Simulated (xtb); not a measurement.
xtb input (GFN2-xTB):

```bash
xtb mol.xyz --gfn 2 --sp --chrg 1 --uhf 1
```
mol.xyz:
```
3

Y      0.09753654    -0.12750269     0.30952963
O      1.31815386    -0.07351263    -1.29181942
F     -1.59435064     0.61785622    -0.19301114
```

Output:

```
           -------------------------------------------------
          |                Calculation Setup                |
           -------------------------------------------------

           -------------------------------------------------
          |                 G F N 2 - x T B                 |
           -------------------------------------------------

        Reference                      10.1021/acs.jctc.8b01176
      * Hamiltonian:
        H0-scaling (s, p, d)           1.850000    2.230000    2.230000
        zeta-weighting                 0.500000
      * Dispersion:
        s8                             2.700000
        a1                             0.520000
        a2                             5.000000
        s9                             5.000000
      * Repulsion:
        kExp                           1.500000    1.000000
        rExp                           1.000000
      * Coulomb:
        alpha                          2.000000
        third order                    shell-resolved
        anisotropic                    true
        a3                             3.000000
        a5                             4.000000
        cn-shift                       1.200000
        cn-exp                         4.000000
        max-rad                        5.000000

          ...................................................
          :                      SETUP                      :
          :.................................................:
          :  # basis functions                  18          :
          :  # atomic orbitals                  17          :
          :  # shells                            7          :
          :  # electrons                        15          :
          :  max. iterations                   250          :
          :  Hamiltonian                  GFN2-xTB          :
          :  restarted?                      false          :
          :  GBSA solvation                  false          :
          :  PC potential                    false          :
          :  electronic temp.          300.0000000     K    :
          :  accuracy                    1.0000000          :
          :  -> integral cutoff          0.2500000E+02      :
          :  -> integral neglect         0.1000000E-07      :
          :  -> SCF convergence          0.1000000E-05 Eh   :
          :  -> wf. convergence          0.1000000E-03 e    :
          :  Broyden damping             0.4000000          :
          :  net charge                          1          :
          :  unpaired electrons                  1          :
          ...................................................

 iter      E             dE          RMSdq      gap      omega  full diag
   1     14.5202550  0.145203E+02  0.754E+01    3.50       0.0  T
   2     -7.6885401 -0.222088E+02  0.379E+01   33.47       1.0  T
   3     -8.0039736 -0.315434E+00  0.253E+01   19.94       1.0  T
   4     -8.1159017 -0.111928E+00  0.229E+01   16.99       1.0  T
   5     -8.0780202  0.378816E-01  0.238E+01   18.17       1.0  T
   6     12.3050911  0.203831E+02  0.662E+01    3.11       1.0  T
[...]
         7        1.7077           -0.7958603             -21.6565
         8        1.2963           -0.7941981             -21.6112 (HOMO)
         9                         -0.7140003             -19.4289 (LUMO)
        10                         -0.6927693             -18.8512
        11                         -0.6911042             -18.8059
        12                         -0.6910154             -18.8035
        13                         -0.6751803             -18.3726
       ...                                ...                  ...
        17                          0.0113986               0.3102
      -------------------------------------------------------------
                  HL-Gap            0.0801978 Eh            2.1823 eV
             Fermi-level           -0.7745596 Eh          -21.0768 eV

 SCC (total)                   0 d,  0 h,  0 min,  0.008 sec
 SCC setup                      ...        0 min,  0.000 sec (  0.788%)
 Dispersion                     ...        0 min,  0.000 sec (  0.237%)
 classical contributions        ...        0 min,  0.000 sec (  0.148%)
 integral evaluation            ...        0 min,  0.000 sec (  3.546%)
 iterations                     ...        0 min,  0.007 sec ( 90.723%)
 molecular gradient             ...        0 min,  0.000 sec (  3.852%)
 printout                       ...        0 min,  0.000 sec (  0.611%)

         :::::::::::::::::::::::::::::::::::::::::::::::::::::
         ::                     SUMMARY                     ::
         :::::::::::::::::::::::::::::::::::::::::::::::::::::
         :: total energy              -9.378370403715 Eh    ::
         :: gradient norm              0.033278403249 Eh/a0 ::
         :: HOMO-LUMO gap              2.182292850872 eV    ::
         ::.................................................::
         :: SCC energy                -9.385187399738 Eh    ::
         :: -> isotropic ES            0.166802235662 Eh    ::
         :: -> anisotropic ES          0.003507849901 Eh    ::
         :: -> anisotropic XC         -0.010575818106 Eh    ::
         :: -> dispersion             -0.001024266810 Eh    ::
         :: repulsion energy           0.006816996023 Eh    ::
         :: add. restraining           0.000000000000 Eh    ::
         :: total charge               1.000000000000 e     ::
         :::::::::::::::::::::::::::::::::::::::::::::::::::::

           -------------------------------------------------
          |                Property Printout                |
           -------------------------------------------------

    * Orbital Energies and Occupations

         #    Occupation            Energy/Eh            Energy/eV
      -------------------------------------------------------------
         1        2.0000           -1.1783434             -32.0644
         2        2.0000           -1.0312791             -28.0625
         3        2.0000           -0.8786365             -23.9089
Note: The following floating-point exceptions are signalling: IEEE_UNDERFLOW_FLAG IEEE_DENORMAL
normal termination of xtb
         4        2.0000           -0.8114071             -22.0795
         5        2.0000           -0.8057849             -21.9265
         6        1.9960           -0.8002708             -21.7765
         7        1.7077           -0.7958603             -21.6565
         8        1.2963           -0.7941981             -21.6112 (HOMO)
         9                         -0.7140003             -19.4289 (LUMO)
        10                         -0.6927693             -18.8512
        11                         -0.6911042             -18.8059
        12                         -0.6910154             -18.8035
        13                         -0.6751803             -18.3726
        14                         -0.6421395             -17.4735
        15                         -0.3552944              -9.6681
        16                         -0.1382923              -3.7631
        17                          0.0113986               0.3102
      -------------------------------------------------------------
                  HL-Gap            0.0801978 Eh            2.1823 eV
             Fermi-level           -0.7745596 Eh          -21.0768 eV

     #   Z          covCN         q      C6AA      α(0)
     1  39 Y        1.318     0.931   967.633   111.093
     2   8 O        0.689     0.080    14.120     5.034
     3   9 F        0.629    -0.011     9.487     3.634

 Mol. C6AA /au·bohr⁶  :       1341.024431
 Mol. C8AA /au·bohr⁸  :     204939.313703
 Mol. α(0) /au        :        119.761740

Wiberg/Mayer (AO) data.
largest (>0.10) Wiberg bond orders for each atom

 ---------------------------------------------------------------------------
     #   Z sym  total        # sym  WBO       # sym  WBO       # sym  WBO
 ---------------------------------------------------------------------------
     1  39 Y    2.207 --     2 O    1.207     3 F    1.000
     2   8 O    1.614 --     1 Y    1.207     3 F    0.407
     3   9 F    1.408 --     1 Y    1.000     2 O    0.407
 ---------------------------------------------------------------------------

Topologies differ in total number of bonds
Writing topology from bond orders to xtbtopo.mol

molecular dipole:
                 x           y           z       tot (Debye)
 q only:        0.406      -0.249       0.352
   full:        0.230      -0.524       1.470       4.008
molecular quadrupole (traceless):
                xx          xy          yy          xz          yz          zz
 q only:        0.011      -0.045      -0.572      -0.602      -0.149       0.562
  q+dip:       -1.404       0.420       0.461       0.803      -0.421       0.943
   full:       -3.078       1.538       2.371       1.875       0.006       0.707

           -------------------------------------------------
          | TOTAL ENERGY               -9.378370403715 Eh   |
          | GRADIENT NORM               0.033278403249 Eh/α |
          | HOMO-LUMO GAP               2.182292850872 eV   |
           -------------------------------------------------

------------------------------------------------------------------------
------------------------------------------------------------------------
 total:
 SCF:
```
